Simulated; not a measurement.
Consider the substitution at a C–B bond: `B[CH2][GeH2][NH2]` + NH₃ → `N[CH2][GeH2][NH2]` + BH₃.

Computed with an electronic-structure code on PBE0-D4/def2-TZVP structures; ΔE is electronic, products minus reactants. CBS: MP2 limit from def2 TZ/QZ plus the TZ coupled-cluster correction, frozen cores. This one scheme is used for every species. Functionals use def2-TZVPP. For Ge outer-core shells are correlated without core-valence functions, which leaves a few kJ/mol of doubt a bond. Scalar relativity is left out up to krypton. Each species was taken in one conformer, which may not be the lowest.

(1) Is it downhill or uphill in electronic energy at CCSD(T)/CBS, and by how much? (Estimate.)

(2) What do these levels give: PBE-D4, r2SCAN-D4, PBE0-D4, ωB97X-V, ωB97M-V, PBE0, HF/def2-TZVPP, MP2/def2-TZVPP, SCS-MP2/def2-TZVPP, HF/CBS(def2), MP2/CBS(def2), CCSD/CBS(def2)? (Estimate.)

Largest T1 diagnostic among the species: 0.011.

## Answers

(1) The program gave: Uphill: ΔE = +126.0 kJ/mol.

(2) Computed: PBE-D4 132.0, r2SCAN-D4 133.3, PBE0-D4 129.5, ωB97X-V 118.2, ωB97M-V 125.4, PBE0 128.7, HF/def2-TZVPP 103.0, MP2/def2-TZVPP 128.8, SCS-MP2/def2-TZVPP 119.6, HF/CBS(def2) 102.9, MP2/CBS(def2) 130.8, CCSD/CBS(def2) 122.9 kJ/mol.

In def2-TZVPP, CCSD(T) changes the Hartree–Fock value by +21.0 kJ/mol (the triples alone add +3.1 kJ/mol) and MP2 changes it by +25.8 kJ/mol.

Wall times of runs on species here (4 to 12 atoms): B97M-V/def2-TZVPP single point (2 runs), 1.1 to 1.2 s each on 2 threads; CCSD(T)/def2-TZVPP single point (4 runs), 0.85 s to 3.8 min each on 2 to 4 threads. They ran on AMD EPYC 7R13 or Arm Neoverse V1 (where recorded). Some hosts were shared, and the program was a development build.
